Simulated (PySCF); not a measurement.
# Radial density of Ra⁺ (radium, charge +1)

MN15, [Rn] 6d1, 2D determinant (an excited configuration). All numbers are calculated (PySCF 2.14, scalar relativity by spin-free X2C-1e, in ANO-RCC-VTZP (9s8p5d3f2g, 97 functions)).

```tsv
r (bohr)	4πr²ρ (e/bohr)	4πr²(ρα − ρβ)
0.0187	109.5	-0.0002
0.0314	146.6	0.0001
0.0529	163.4	0.0040
0.0889	136.9	0.0090
0.150	148.8	0.0004
0.252	100.5	0.0137
0.423	80.67	0.0011
0.712	33.75	0.0442
1.20	13.71	-0.0074
2.01	5.554	0.1793
3.39	0.8349	0.2467
5.70	0.1132	0.1090
9.58	0.008884	0.0089
```

Densities and radii are taken from the X2C orbitals without a picture-change correction, which distorts them close to the nucleus.

Spin-orbit coupling, absent here, splits the open shell strongly.

Where is the radial spin density 4πr²(ρα − ρβ) most negative, and why is it negative at all?

Around r = 1.20 bohr, down to -0.0074 e/bohr: exchange with the open shell polarises the paired shells in an unrestricted calculation.
